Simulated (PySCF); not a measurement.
**Heavy-atom effects in PtCpH(PH3) ([H][Pt+]1234(<-[PH3])<-[cH]5[cH]->1[cH]->2[cH-]->3[cH]->45, C5H9PPt)**

Geometry (Å), atoms numbered from 1 in this order:
```xyz
16

Pt    0.194   -0.012   -0.703
C     1.684   -0.201    0.977
C     0.713   -1.201    1.297
C    -0.502   -0.529    1.556
C    -0.259    0.889    1.532
C     1.089    1.097    1.200
H     2.735   -0.382    0.755
H     0.868   -2.278    1.278
H    -1.451   -1.002    1.805
H    -0.999    1.664    1.729
H     1.594    2.056    1.100
H     1.167    0.053   -1.918
P    -1.348   -0.038   -2.261
H    -1.004    0.391   -3.567
H    -2.538    0.727   -2.098
H    -1.975   -1.268   -2.615
```

[PySCF integrals, density fitting: GIAO shieldings; PBE0/pcSseg-1 (x2c-TZVPall-2c with s functions decontracted on Pt, pcSseg-1 with s functions decontracted on P), no solvent, finite nuclei, PBE0-D3(BJ)/def2-SVP geometry]

Equivalent atoms are averaged.

Isotropic shieldings, scalar-relativistic X2C:
| atoms | σ (ppm) |
| --- | --- |
| Pt1 | 5459 |
| P13 | 456.4 |
| C2/C3/C4/C5/C6 | 90.6 |
| H7/H8/H9/H10/H11 | 25.59 |
| H12 | 38.94 |
| H14/H15/H16 | 26.63 |

Q: Give the shieldings of the two-component calculation and the changes.

A: 
```tsv
atoms	place against the nearest atom past Zn	spin change	σ, full (ppm)
Pt1	itself	+4080	9538
P13	bonded	+112.2	568.7
C2/C3/C4/C5/C6	bonded	0.0	90.6
H7/H8/H9/H10/H11	2 bonds away	-0.20	25.39
H12	bonded	+14.96	53.90
H14/H15/H16	2 bonds away	-0.18	26.46
```

Spin change: spin–orbit X2C less spin-free X2C; at a heavy nucleus it also holds the spin-dependent field terms, which shield all compounds of the element alike (a few ppm at F already). Among H and C the largest spin change is at H12 (bonded): shielded by 14.96 ppm, so its chemical shift falls against a spin-free estimate.

Q: How much does spin–orbit coupling lower the total energy, and what happens to the HOMO–LUMO gap?

A: With screened-nuclear spin–orbit coupling the energy falls by 468.2 eV, nearly all of it in the cores of the heavy atoms; the gap goes from 4.69 to 4.64 eV.

Of two timed runs behind this (inputs of 16 atoms), the shorter took 5.3 min of wall time and the longer 21 min, on one thread of Arm Neoverse N1. The hosts were shared with other jobs, which can slow a run.
